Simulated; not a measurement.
Reactions of `CC(C)B(O)O`.

Computed with an electronic-structure code on PBE0-D4/def2-TZVP structures; ΔE is electronic, products minus reactants. CBS: MP2 limit from def2 TZ/QZ plus the TZ coupled-cluster correction, frozen cores. This one scheme is used for every species, atoms too. DFT in def2-TZVPP. B3LYP here is the variant with VWN-RPA as its local correlation; programs differ in this. Open shells (•) are unrestricted, without spin–orbit coupling. Spin–orbit coupling would lower the free atoms: a little for B, C, O. Elements past krypton have def2 core potentials. For Te outer-core shells are correlated without core-valence functions, so the limit isn't a true one: a few kJ/mol of doubt a bond, and 10 to 20 or more in all where bonds break to atoms. One conformer a species, not always the lowest.

| reaction | CCSD(T)/CBS(def2) (kJ/mol) |
| --- | --- |
| `CC(C)B(O)O` + `[SiH3]P[SiH3]` → `CC(C)BO` + `O[SiH2]P[SiH3]` | 48 |
| `CC(C)B(O)O` + `O[Si](Cl)(Cl)Cl` → `OB(O)O[Si](Cl)(Cl)Cl` + `CCC` | ? |
| `CC(C)B(O)O` + `CO[SiH](N)Cl` → `CN[SiH](Cl)OC` + `CCB(O)O` | 35 |
| `CC(C)B(O)O` + `N[SiH2]CCl` → `CN[SiH2]CCl` + `CCB(O)O` | 37 |
| `CC(C)B(O)O` → B• + 3 C• + 9 H• + 2 O• | ? |
| `CC(C)B(O)O` + `OB(O)[TeH]` → `CC(C)[Te]B(O)O` + `OBO` | 11 |
| `CC(C)B(O)O` + `FC(F)(F)S` → `OB(O)SC(F)(F)F` + `CCC` | -61 |
| `CC(C)B(O)O` → `[CH2]` (triplet) + `CCB(O)O` | 432 |
| `CC(C)B(O)O` + `CCS` → `CCSB(O)O` + `CCC` | -65 |
| `CC(C)B(O)O` + `C=C[Te][SiH2]C` → `C[SiH2][Te]B(O)O` + `C=CC(C)C` | ? |

Task: Fill in the missing values. (An estimate is asked.)

Result: Computed: `CC(C)B(O)O` + `O[Si](Cl)(Cl)Cl` → `OB(O)O[Si](Cl)(Cl)Cl` + `CCC`: -126.6 kJ/mol; `CC(C)B(O)O` → B• + 3 C• + 9 H• + 2 O•: +6184.2 kJ/mol; `CC(C)B(O)O` + `C=C[Te][SiH2]C` → `C[SiH2][Te]B(O)O` + `C=CC(C)C`: -49.9 kJ/mol.

Largest T1 diagnostic: 0.014, for B•.

Wall-clock times of runs on species here (3 to 16 atoms): PBE0-D4/def2-TZVPP single point (23 runs), 0.5 to 7.5 s each on 2 to 4 threads, plus one NVIDIA H100 GPU for 8 of the runs; PBE0-D4/def2-TZVP vibrational analysis (13 runs), 1.9 s to 4.5 min each on 2 to 4 threads, plus one NVIDIA H100 GPU for 2 of the runs. They ran on various AMD EPYC, Arm Neoverse and Intel Xeon processors (where recorded). Some hosts and some GPUs were shared, and the program was a development build.
